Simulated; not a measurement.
Reaction (ligand exchange at the Si–C bond): `C=C[SiH](C)F` + `CCO` → `CCO[SiH](C)F` + `C=C`

Gas-phase electronic energies from the program, PBE0-D4/def2-TZVP geometries. CCSD(T)/CBS adds triple-zeta CCSD(T) − MP2 to the extrapolated MP2 energy (def2 sets, frozen cores). This one scheme is used for every species. Functionals use def2-TZVPP. One conformer a species, not always the lowest.

Is it downhill or uphill in electronic energy at CCSD(T)/CBS, and by how much? (An estimate is asked.)

The program gave: Downhill: ΔE = -109.9 kJ/mol.

What do these levels give: PBE0-D4, ωB97X-V, ωB97M-V, B2PLYP, PBE0, SCS-MP2/def2-TZVPP? (An estimate is asked.)

Computed: PBE0-D4 -101.8, ωB97X-V -109.2, ωB97M-V -109.5, B2PLYP -111.9, PBE0 -100.7, SCS-MP2/def2-TZVPP -112.3 kJ/mol.

Largest T1 diagnostic among the species: 0.011.

From PBE to PBE0 (25 % exact exchange), in def2-TZVPP and without D4, ΔE moves by −3.8 kJ/mol. In def2-TZVPP, CCSD(T) changes the Hartree–Fock value by +12.2 kJ/mol (the triples alone add +1.8 kJ/mol) and MP2 changes it by +11.9 kJ/mol.

Wall-clock times of runs on species here: PBE0-D4/def2-TZVP vibrational analysis (3 runs), 12 s to 3.5 min each. They ran on 2 to 4 threads of AMD EPYC 7R13 or Intel Xeon Platinum 8259CL (where recorded). Some shared hosts; development build.
